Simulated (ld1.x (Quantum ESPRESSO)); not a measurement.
# americium: ultrasoft pseudisation with PBE, scalar-relativistic reference atom.

Am (Z = 95), ultrasoft, made with ld1.x (Quantum ESPRESSO) 7.5 (PBE, scalar-relativistic). Core [Xe] 4f14 5d10 5f7, reference 6s2 6p6 6d0 7s2 7p0. Waves: 6s (bound): rcut 2.00, rcutus 2.35 bohr; 7s (bound): rcut 2.00, rcutus 2.35 bohr; 6p (bound): rcut 2.30, rcutus 2.85 bohr; 7p (bound, empty): rcut 2.30, rcutus 2.85 bohr; 6d (bound, empty): rcut 4.30, rcutus 4.60 bohr; 6d channel at 4.55 Ry: rcut 4.30, rcutus 4.60 bohr. Local part: all-electron potential smoothed inside 1.85 bohr (lloc = -1). Core correction: none. Augmentation charge: PSQ, inside the norm-conserving radii.

All-electron outer shells of the reference configuration (PBE, scalar-relativistic, ld1.x):

```csv
shell,level (eV),outermost node (bohr),outermost maximum (bohr)
5d,-111.16,0.41,0.75
6s,-50.82,0.73,1.26
6p,-22.86,0.83,1.52
7s,-3.88,1.66,3.43
5f,-2.53,0.41,0.96
6d,-1.18,1.01,2.45
7p,-0.94,2.15,5.12
```

Does the generator finish with these settings?

No. ld1.x (Quantum ESPRESSO) 7.5 stopped with "chargeps: negative rho": the spherical valence density built from the smooth waves and the augmentation charge turned negative at some radius.

Time and hardware: the calculation behind this lasted 1 s of wall time on one thread (processor not recorded).
